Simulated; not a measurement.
The multiplicity was assumed; other spin states weren't computed. def2 core potentials replace the inner electrons of In.

Computed with frozen-core CCSD(T)/def2-SVP // B3LYP-D3(BJ)/def2-SVP.

Input:
```yaml
crystal:
  periodic: [false, false, false]
  atoms:
    - { symbol: In, position_ang: [1.126461, 1.120498, 1.115674] }
    - { symbol: In, position_ang: [1.115298, -1.123269, -1.124053] }
    - { symbol: In, position_ang: [-1.123657, 1.121282, -1.117687] }
    - { symbol: In, position_ang: [-1.11806, -1.118475, 1.126068] }
    - { symbol: O, position_ang: [2.420943, -0.003054, -0.008998] }
    - { symbol: O, position_ang: [0.003059, 2.420969, -0.002219] }
    - { symbol: O, position_ang: [0.009017, 0.002217, 2.420936] }
    - { symbol: O, position_ang: [-2.420924, 0.00303, 0.009046] }
    - { symbol: O, position_ang: [-0.003011, -2.420947, 0.002169] }
    - { symbol: O, position_ang: [-0.009027, -0.002149, -2.420937] }
basis:
  gaussian: { orbitals: def2-SVP }
correlation:
  method: ccsd_t
```

Output:

```
Functional definition: HF
2112 factors; integrals over basis functions are off by at most 2.2e-4 eV
mean field evaluation 1: about -32788.4375 eV, gradient 9.1e1 eV
mean field evaluation 2: about -32788.9574 eV, gradient 9.1e1 eV
mean field evaluation 4: about -32805.3030 eV, gradient 4.1e0 eV
mean field evaluation 8: about -32805.5036 eV, gradient 3.7e-1 eV
mean field evaluation 16: about -32805.5043 eV, gradient 2.2e-6 eV
mean field -32805.50426173 eV, -1205.5800452491 hartree, gradient 2.2e-6 eV, S^2 0.000000; 0 other end points of the search recorded, 0 dependent functions left out
22 core orbitals not correlated
reference -32805.50426173 eV, -1205.5800452491 hartree; 44, 44 occupied and 122, 122 virtual orbitals, 2112 factors
second order -41.26811227 eV of doubles, -0.00000000 eV of singles
cycle   1  -38.22350421 eV  change     3.0e0 eV  update   2.9e-1
cycle   2  -40.02975101 eV  change    -1.8e0 eV  update   1.2e-1
cycle   3  -40.51553359 eV  change   -4.9e-1 eV  update   5.5e-2
cycle   4  -40.51352465 eV  change    2.0e-3 eV  update   1.8e-2
cycle   5  -40.49360754 eV  change    2.0e-2 eV  update   8.7e-3
cycle   6  -40.49599681 eV  change   -2.4e-3 eV  update   3.7e-3
cycle   7  -40.49718466 eV  change   -1.2e-3 eV  update   1.8e-3
cycle   8  -40.49585084 eV  change    1.3e-3 eV  update   8.5e-4
cycle   9  -40.49546960 eV  change    3.8e-4 eV  update   3.6e-4
cycle  10  -40.49591565 eV  change   -4.5e-4 eV  update   1.7e-4
cycle  11  -40.49571677 eV  change    2.0e-4 eV  update   6.7e-5
cycle  12  -40.49562643 eV  change    9.0e-5 eV  update   2.9e-5
perturbative correction -1.78746756 eV, -0.0656882214 hartree
Total energy: -32847.78735572 eV, -1207.1339202929 hartree
```

Cost: around 23 core-minutes (rough).
